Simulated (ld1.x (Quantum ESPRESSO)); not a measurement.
## Scattering properties, PAW potential for nobelium

| Item | Value |
| --- | --- |
| Element | nobelium (No) |
| Generator | ld1.x (Quantum ESPRESSO) 7.5 |
| Type | PAW |
| Functional | PBEsol |
| Relativity | scalar-relativistic |
| Frozen core | [Xe] 4f14 5d10 |
| Valence charge | 24 |
| Reference configuration | 5f14 6s2 6p6 6d0 7s1.75 7p0.25 |
| Partial waves | 6s (bound): rcut 1.80, rcutus 2.00 bohr; 7s (bound): rcut 1.80, rcutus 2.00 bohr; 6p (bound): rcut 2.30, rcutus 2.55 bohr; 7p (bound): rcut 2.30, rcutus 2.55 bohr; 6d (bound, empty): rcut 2.35, rcutus 3.72 bohr; 6d channel at 1.25 Ry: rcut 2.35, rcutus 3.72 bohr; 5f (bound): rcut 1.20, rcutus 1.30 bohr; 5f channel at -0.1 Ry: rcut 1.20, rcutus 1.30 bohr |
| Local potential | all-electron potential smoothed inside 1.05 bohr (lloc = -1) |
| Core correction | a·sin(br)/r model core inside 0.85 bohr |
| Augmentation charge | GAUSS, radius 1.15 bohr |

The phase is arctan(r·u′/u) with u = r·R(r), unwrapped; energies in Ry, scanned from -7 to 5 Ry. A pole is an energy at which the radial function vanishes at the test radius. The pseudo phase is shifted by a multiple of π to meet the all-electron one at the reference energy, and phase errors are pseudo minus all-electron; the curves can meet again beyond the range given. Levels narrower than the energy grid can be missing from the lists of poles. Where the grid stepped over a known ghost or core level, its pole and its step of π were put in at the level’s energy. n/a: not evaluated, since a narrow level or a reset projector energy made the automatic matching unsafe.

```csv
channel,radius (bohr),reference energy (Ry),"poles, all-electron","poles, pseudo",unbroken range about the reference energy with phases within 0.05 rad,phase error 1 Ry above the reference energy (rad)
s,4.03,-0.33,"0.23, 3.77","0.23, 3.86",below 1.6,+0.001
p,4.03,-0.07,"-1.92, 1.24","-1.92, 1.37",below 1.9,+0.017
d,4.03,-0.04,"0.28, 2.88","-0.55, 0.28, 2.79",-0.5 to 3.6,-0.000
f,4.03,-0.47,2.02,2.02,n/a,n/a
```

Note: ghost states, extra bound levels that the all-electron valence spectrum of the same l lacks: s at -130.1 eV, d at -7.5 eV (p not tested). A true bound ghost makes a file unfit for plane-wave use. Its overlap operator is not positive definite in a basis up to 400 Ry (lowest eigenvalue p -0.54), so the file is unfit for use: the generalised eigenproblem breaks down once the basis is large enough, and its test numbers describe a broken file.

Phases in the s channel:

| E (Ry) | all-electron | pseudo |
| --- | --- | --- |
| -7.00 | 1.474 | 1.474 |
| -6.48 | 1.470 | 1.470 |
| -5.96 | 1.465 | 1.465 |
| -5.44 | 1.460 | 1.460 |
| -4.92 | 1.453 | 1.453 |
| -4.40 | 1.446 | 1.446 |
| -3.88 | 1.436 | 1.436 |
| -3.36 | 1.425 | 1.425 |
| -2.84 | 1.409 | 1.409 |
| -2.32 | 1.387 | 1.387 |
| -1.80 | 1.351 | 1.351 |
| -1.28 | 1.281 | 1.281 |
| -0.76 | 1.038 | 1.038 |
| -0.24 | -1.115 | -1.115 |
| 0.28 | -1.587 | -1.587 |
| 0.80 | -1.736 | -1.735 |
| 1.32 | -1.977 | -1.969 |
| 1.84 | -3.516 | -3.438 |
| 2.36 | -4.451 | -4.437 |
| 2.88 | -4.609 | -4.601 |
| 3.40 | -4.678 | -4.671 |
| 3.92 | -4.724 | -4.717 |
| 4.44 | -4.766 | -4.756 |
| 4.96 | -4.818 | -4.800 |

Timing: the run behind this needed 3.1 s (wall time) on one thread (processor not recorded).
